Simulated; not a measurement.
Reactions of `[SiH3][SiH]1C=CS1`.

Computed with an electronic-structure code on PBE0-D4/def2-TZVP structures; ΔE is electronic, products minus reactants. CBS: MP2 limit from def2 TZ/QZ plus the TZ coupled-cluster correction, frozen cores. This one scheme is used for every species. DFT in def2-TZVPP. For Ge, Mg outer-core shells are correlated without core-valence functions, which leaves a few kJ/mol of doubt a bond. Scalar relativity is left out up to krypton. One conformer a species, not always the lowest.

```csv
reaction,B2PLYP (eV),PBE0-D4 (eV),MP2/CBS(def2) (eV),CCSD(T)/CBS(def2) (eV)
`[SiH3][SiH]1C=CS1` + `OB(F)F` → `FB(F)O[SiH3]` + `C1=CS[SiH2]1`,-0.89,-0.63,-0.87,-0.83
`[SiH3][SiH]1C=CS1` + `C=NCS` → `C=NCS[SiH3]` + `C1=CS[SiH2]1`,-0.53,-0.46,-0.63,-0.54
`[SiH3][SiH]1C=CS1` + `[NH2][Al]([OH])[SH]` → `[NH2][Al]([SH])[O][SiH3]` + `C1=CS[SiH2]1`,-1.15,-0.92,-1.14,-1.09
`[SiH3][SiH]1C=CS1` + `BOC(C)[SiH3]` → `BOC([SiH3])[SiH3]` + `C[SiH]1C=CS1`,-0.26,-0.17,-0.31,-0.25
`[SiH3][SiH]1C=CS1` + `C=C(C)[SiH2][SiH3]` → `C=C([SiH3])[SiH2][SiH3]` + `C[SiH]1C=CS1`,-0.41,-0.31,-0.48,-0.41
`[SiH3][SiH]1C=CS1` + `[OH][Mg][SH]` → `[SiH3][O][Mg][SH]` + `C1=CS[SiH2]1`,-1.24,-0.99,-1.24,-1.20
`[SiH3][SiH]1C=CS1` + `C[BH][GeH2][CH3]` → `C[BH][GeH2][SiH3]` + `C[SiH]1C=CS1`,-0.45,-0.45,-0.47,-0.45
`[SiH3][SiH]1C=CS1` + `CN([SiH3])[SiH2]F` → `F[SiH2]N([SiH3])[SiH3]` + `C[SiH]1C=CS1`,-1.42,-1.29,-1.55,-1.45
`[SiH3][SiH]1C=CS1` + `B[SiH](C)C` → `C[SiH]1C=CS1` + `B[SiH](C)[SiH3]`,-0.15,-0.17,-0.14,-0.14
`[SiH3][SiH]1C=CS1` + `CNC` → `CN(C)[SiH3]` + `C1=CS[SiH2]1`,-0.41,-0.24,-0.46,-0.38
```

Largest T1 diagnostic: 0.014, for `BOC([SiH3])[SiH3]`.

Wall times of runs on species here (5 to 15 atoms): PBE0-D4/def2-TZVPP single point (23 runs), 0.75 to 4.8 s each on 2 to 4 threads, plus one NVIDIA H100 GPU for one of the runs; CCSD(T)/def2-TZVPP single point (23 runs), 7 s to 18 min each on 2 to 4 threads, plus one NVIDIA H100 GPU for one of the runs. They ran on various AMD EPYC, Arm Neoverse and Intel Xeon processors (where recorded). Some hosts and some GPUs were shared, so the times are rough. The program was a development build.
